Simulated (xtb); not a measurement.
xtb input:

```bash
xtb mol.xyz --gfn 1 --sp --chrg -1 --uhf 1
```
mol.xyz:
```
2

K     -0.00000000    -0.00000000    -2.44005390
I      0.00000000     0.00000000     0.87473631
```

Which total energy does the run end on?

-4.46674 Eh (GFN1-xTB).
